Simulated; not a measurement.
All-electron atom: the polonium ion Po+ in [Xe] 4f14 5d10 6p5 (not the ground configuration).

All-electron calculation, Dirac Kohn-Sham, PBEsol, spin-unpolarised, spherical densities, point nucleus; open shells fill j = l - 1/2 first. Program: a radial shooting solver on a logarithmic mesh with Libxc functionals.

Energy parts (hartree):
total: -22240.7016
kinetic: 26139.4810
electron-nucleus: -56470.1621
Hartree: 8490.7753
exchange-correlation: -400.7958

Orbitals (lengths in bohr, moments of r in powers of bohr; <r^-3> diverges for s and p1/2):
orbital  occ.  eigenvalue (hartree)  <r^-3>  small-component weight
1s1/2       2             -3421.173       -                1.03e-01
2s1/2       2             -617.2379       -                2.39e-02
2p1/2       2             -593.2716       -                2.40e-02
2p3/2       4             -503.0252   25470                2.10e-02
3s1/2       2             -150.0974       -                8.09e-03
3p1/2       2             -139.2714       -                8.04e-03
3p3/2       4             -118.9968    6073                7.15e-03
3d3/2       4             -101.3424    1069                7.04e-03
3d5/2       6             -97.06123   863.4                6.80e-03
4s1/2       2             -35.22022       -                2.82e-03
4p1/2       2             -30.49605       -                2.72e-03
4p3/2       4             -25.46234    1516                2.38e-03
4d3/2       4             -17.80047   244.1                2.17e-03
4d5/2       6             -16.86146   192.3                2.09e-03
4f5/2       6              -6.89308   43.53                1.73e-03
4f7/2       8              -6.67336   41.15                1.70e-03
5s1/2       2              -6.72429       -                7.92e-04
5p1/2       2              -5.05982       -                7.03e-04
5p3/2       4              -4.05765   298.1                5.93e-04
5d3/2       4              -1.71028   34.20                4.07e-04
5d5/2       6              -1.58175   26.35                3.83e-04
6p1/2       2              -0.60843       -                1.02e-04
6p3/2       3              -0.49577   32.49                8.04e-05

The highest occupied level is 6p3/2 at -13.491 eV. Summed over all electrons, <r^2> = 65.67 bohr^2, which gives a Langevin (diamagnetic) susceptibility term of -52 x 10^-6 cm^3/mol. The density falls to 0.001 e/bohr^3 at r = 4.45 bohr.

Run on one thread of a shared host, so times are rough (Arm Neoverse N1): 0.24 s of CPU time, 0.24 s wall, 14 iterations on 2648 mesh points.
